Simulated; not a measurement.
Consider the cleavage of the Sn–Al bond: `[CH3][AlH][SnH2][OH]` + HCl → `[OH][SnH2][Cl]` + `[CH3][AlH2]`.

Program: an electronic-structure code. Geometries: PBE0-D4/def2-TZVP. ΔE: electronic, gas phase. CCSD(T)/CBS adds triple-zeta CCSD(T) − MP2 to the extrapolated MP2 energy (def2 sets, frozen cores). This one scheme is used for every species. DFT in def2-TZVPP. Elements past krypton have def2 core potentials. For Sn outer-core shells are correlated without core-valence functions, which leaves a few kJ/mol of doubt a bond. Each species was taken in one conformer, which may not be the lowest.

CCSD(T)/CBS gives -12.0 kcal/mol.

Task: Another level gave -17.7 kcal/mol. Which?
A. CCSD(T)/def2-TZVPP
B. HF/def2-TZVPP
C. B2PLYP/def2-TZVPP
D. PBE-D4/def2-TZVPP

Result: B. HF/def2-TZVPP -17.7, CCSD(T)/def2-TZVPP -11.4, B2PLYP -13.1, PBE-D4 -9.9 kcal/mol.

Largest T1 diagnostic among the species: 0.013.

From PBE to PBE0 (25 % exact exchange), in def2-TZVPP and without D4, ΔE moves by −0.9 kcal/mol. In def2-TZVPP, CCSD(T) changes the Hartree–Fock value by +6.2 kcal/mol (the triples alone add +0.3 kcal/mol) and MP2 changes it by +5.4 kcal/mol.

CCSD(T)/CBS has its own doubt, a few kJ/mol and more with outer-core shells, so smaller differences from it don't rank the levels.

Wall-clock times of runs on species here (2 to 11 atoms): PBE-D4/def2-TZVPP single point (4 runs), 0.25 to 2.7 s each on 2 to 4 threads; PBE0-D4/def2-TZVP vibrational analysis (3 runs), 1.5 to 67 s each on 2 threads. The processor was Arm Neoverse V1 (where recorded). Some hosts were shared, and the program was a development build.
